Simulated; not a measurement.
Reactions of C$_{2}$H$_{7}$BrSi, SMILES `[SiH3]CCBr`.

Calculated with an electronic-structure code (gas phase, PBE0-D4/def2-TZVP geometries, no zero-point term in ΔE). CBS: MP2 limit from def2 TZ/QZ plus the TZ coupled-cluster correction, frozen cores. This one scheme is used for every species. Functionals use def2-TZVPP. B3LYP here is the variant with VWN-RPA as its local correlation; programs differ in this. Open shells (•) are unrestricted, without spin–orbit coupling. def2 core potentials past Kr. For As, Br, Se, Sn outer-core shells are correlated without core-valence functions, which leaves a few kJ/mol of doubt a bond. Scalar relativity is left out up to krypton. Each species was taken in one conformer, which may not be the lowest.

```csv
reaction,CCSD/CBS(def2) (kcal/mol),B3LYP-D4 (kcal/mol),PBE-D4 (kcal/mol),r2SCAN-D4 (kcal/mol),CCSD(T)/CBS(def2) (kcal/mol)
`[SiH3]CCBr` → `[CH2]Br`• + `[CH2][SiH3]`•,90.4,87.4,90.9,84.2,93.4
`[SiH3]CCBr` + NH₃ → `N[SiH3]` + `CCBr`,-12.4,-12.3,-10.2,-11.9,-11.8
`[SiH3]CCBr` + `[AsH3]` → `[SiH3]CC[AsH2]` + HBr,-3.8,-3.0,-3.1,-2.9,-3.9
`[SiH3]CCBr` + H₂Se → `[SiH3]C[SeH]` + `CBr`,1.8,1.6,1.8,2.2,1.7
`[SiH3]CCBr` + `[OH][Sn][O][SiH3]` → `[SiH3][O][Sn][O][SiH3]` + `CCBr`,-27.9,-27.9,-23.1,-26.0,-27.1
`[SiH3]CCBr` + `CC` → `CCCBr` + `C[SiH3]`,-2.9,-2.3,-2.2,-2.7,-2.9
`[SiH3]CCBr` → `CC[SiH2]Br`,-35.8,-34.2,-33.7,-35.4,-35.3
`[SiH3]CCBr` + H–F → `FCC[SiH3]` + HBr,8.0,5.7,6.9,5.7,8.8
```

Largest T1 diagnostic: 0.016, for `[OH][Sn][O][SiH3]`.

Wall times of runs on species here (2 to 13 atoms): PBE-D4/def2-TZVPP single point (20 runs), 0.2 to 4.7 s each on 2 to 4 threads, plus one NVIDIA H100 GPU for one of the runs; PBE0-D4/def2-TZVP vibrational analysis (18 runs), 1.2 s to 3.3 min each on 2 to 4 threads, plus one NVIDIA H100 GPU for one of the runs. They ran on various AMD EPYC, Arm Neoverse and Intel Xeon processors (where recorded). Some hosts and some GPUs were shared with other jobs. The program was a development build.
